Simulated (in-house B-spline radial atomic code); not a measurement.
**RPA and G0W0 on PBE0: Ac⁶⁺**

Configuration [Xe] 4f14 5d10 6s2 6p3, highest spin, mean-field start PBE0. Computed with a B-spline radial code for spherical atoms: all electrons, scalar-relativistic (spin-free one-electron X2C), finite nucleus, each spin shell either full or empty, empty states to l = 9 with an (l + 1/2)⁻⁴ tail; G0W0 by contour deformation at full frequency.

Without the two-electron picture change, the correlation of inner shells comes somewhat too large for so heavy an element.

Spin-orbit coupling, left out, splits p levels strongly here.

Command:
```bash
python run_gw.py task.json out
```
Settings (radii: box in bohr, nucleus in fm):
```
Z                        89
electrons                83
configuration            [Xe] 4f14 5d10 6s2 6p3
hamiltonian              x2c
method                   pbe0
lmax                     9
rms_radius               5.66974
spin_polarised           True
box_radius               9.29
intervals                66
```

Time taken, with all properties: 18 s on 1 thread of Arm Neoverse N1, with other jobs on the host.

Energies (hartree):

```tsv
term	value
mean-field total	-25703.97630
Hartree-Fock functional on these orbitals	-25697.34961
direct second order	-8.4122
second-order exchange	2.0843
SOSEX correction	1.9817
```

Problem. What is the RPA correlation energy, and what remains with SOSEX?

Solution. RPA gives -7.5113 hartree (-2.46 eV per electron); RPA + SOSEX gives -5.5297, and the second-order doubles -6.3279 hartree (no singles). SOSEX takes back 26 % of the RPA value.

Quasi-particle levels (eV):

```csv
level,occupied,mean field,Σx - vxc,Σc,QP weight,G0W0
6p up,yes,-79.56,-4.09,?,?,?
6s down,yes,-99.06,-2.17,-2.98,0.965,-104.21
6p down,no,-73.10,6.29,-2.72,0.958,-69.54
```

G0W0 = mean field + (Σx - vxc) + Σc, with Σc (partial-wave tail included) taken at the quasi-particle energy. Only the outer levels were computed. Levels of low weight are left out.

Problem. Where does G0W0 put 6p up?

Solution. At -84.53 eV, with Σc = -0.89 eV and a quasi-particle weight of 0.960. The tabulated removal energy is 79 ± 2 eV (NIST, tabulated theory); the calculation leaves out spin-orbit coupling, Breit and QED terms, and what these don't explain is the method's own error.
